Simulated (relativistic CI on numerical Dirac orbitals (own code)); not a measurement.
**Sg XCVI: sensitivity of the levels to the model**

Base calculation: Dirac-Coulomb-Breit CI, separate exchange-only KLI orbitals for each configuration, model QED (radiative potential, 1s self-energy scaled to tabulated hydrogen-like ionisation energies), unscaled Slater integrals.

Configurations in the expansion (outside the closed core [Ne]): 3s, 3p, 3d, 4s, 4p, 4d, 4f, 5s, 5p, 5d, 5f, 5g, 6s, 6p, 6d. Levels of other configurations are missing.

Variants: (1) valence Slater integrals scaled by 0.9; (2) configuration mixing switched off; (3) Breit term removed. Shifts of the energy above 3s ²S1/2, in eV, for the lowest level and the first level of each name with at least 55 % of one term (blank where a level changes its place among those of its configuration and J or its character, or is not in the variant):

```tsv
Level	Base	Δ(1)	Δ(2)	Δ(3)
3s ²S1/2	0.0	0.0	0.0	0.0
3p ²P°1/2	287.9	0.0	+0.2	-16.7
3p ²P°3/2	2550.3	0.0	-0.1	+4.9
3d ²D3/2	2841.5	0.0	-0.1	+8.5
3d ²D5/2	3278.8	0.0	-0.2	+16.9
4s ²S1/2	8156.3	0.0	-0.3	+15.4
4p ²P°1/2	8272.4	0.0	-0.3	+9.0
4p ²P°3/2	9195.4	0.0	-0.2	+16.6
4d ²D3/2	9305.3	0.0	-0.3	+18.5
4d ²D5/2	9494.3	0.0	-0.2	+21.9
4f ²F°5/2	9545.3	0.0	-0.2	+24.1
4f ²F°7/2	9628.8	0.0	-0.2	+24.5
5s ²S1/2	11724.6	0.0	-0.3	+20.2
5p ²P°1/2	11781.8	0.0	-0.4	+17.2
5p ²P°3/2	12242.8	0.0	-0.2	+20.7
5d ²D3/2	12296.4	0.0	-0.3	+21.7
5d ²D5/2	12393.8	0.0	-0.2	+23.4
5f ²F°5/2	12419.4	0.0	-0.2	+24.3
5f ²F°7/2	12462.4	0.0	-0.2	+24.6
5g ²G7/2	12465.7	0.0	-0.2	+24.7
5g ²G9/2	12491.0	0.0	-0.2	+24.7
6s ²S1/2	13589.8	0.0	-0.3	+22.2
```

At this charge energies of transitions that change n are usually good to better than 1 %, and those within a shell (Δn = 0) to a few per cent.

Ionisation energy from the two ground configurations alone: base 17531.3 eV; Breit term removed 17556.2 eV. The NIST ASD value (theoretical) is 17500 eV.

Cost: 4 timed runs behind this needed 0.38 to 1.1 s of wall time each, on one thread (processor not recorded).
